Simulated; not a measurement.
`FB1BC1` + H₂O → `OB1BC1` + H–F at 700 K and 1 bar (formal hydrolysis of a B–F bond).

Program: an electronic-structure code. Geometries: PBE0-D4/def2-TZVP. ΔE: electronic, gas phase. CCSD(T)/CBS is the MP2 limit (def2-TZVPP, def2-QZVPP) plus CCSD(T) − MP2 in def2-TZVPP, frozen cores. This one scheme is used for every species. Each species was taken in one conformer, which may not be the lowest.

| species | CCSD(T)/CBS energy (Eh) | H − E (kJ/mol) | S (J/(mol·K)) |
| --- | --- | --- | --- |
| `FB1BC1` | -189.21287 | 165.5 | 372.6 |
| H₂O | -76.37941 | 80.5 | 218.4 |
| `OB1BC1` | -165.19383 | 202.7 | 372.2 |
| H–F | -100.39570 | 45.2 | 198.5 |

H − E and S are ideal-gas, rigid-rotor, harmonic terms from PBE0-D4/def2-TZVP, for one conformer and one mirror image of each species. 1 Eh = 2625.50 kJ/mol, R = 8.31446 J/(mol·K).

Task: By hand: ΔE, ΔH, ΔS and ΔG.

Result: ΔE = (-165.19383) + (-100.39570) − (-189.21287) − (-76.37941) = 0.00275 Eh = 7.2 kJ/mol. Δ(H − E) = 202.7 + 45.2 − 165.5 − 80.5 = 1.9, so ΔH = 9.1 kJ/mol. ΔS = 372.2 + 198.5 − 372.6 − 218.4 = -20.3 J/(mol·K). ΔG = 9.1 − 700 × (-20.3)/1000 = 23.3 kJ/mol.

Task: By hand: the equilibrium constant, and the temperature at which ΔG would vanish if ΔH and ΔS stayed fixed.

Result: log₁₀ K = −ΔG/(RT ln 10) = -1.7. ΔH and −TΔS have one sign here, so there is no such temperature.

TΔS isn't small against ΔH here. A doubt of 5 kJ/mol in ΔE shifts log₁₀ K by 0.4 here. Other conformers and mirror images would add mixing entropy, several J/(mol·K) or more a flexible species. These are equilibria of isolated gas molecules and say nothing of rates. Largest T1 diagnostic: 0.013 (customary marks: 0.02 for closed shells, 0.045 for open ones).

Wall-clock times of runs on species here (2 to 8 atoms): PBE0-D4/def2-TZVPP single point (4 runs), 0.15 to 1.8 s each; PBE0-D4/def2-TZVP relaxation (4 runs), 0.76 to 22 s each; MP2/def2-QZVPP single point (2 runs), 10 s each; PBE0-D4/def2-TZVP vibrational analysis (4 runs), 0.8 to 60 s each. They ran on 2 threads of Arm Neoverse V1 or Arm Neoverse V2 (where recorded). Some hosts were shared, so the times are rough. The program was a development build.
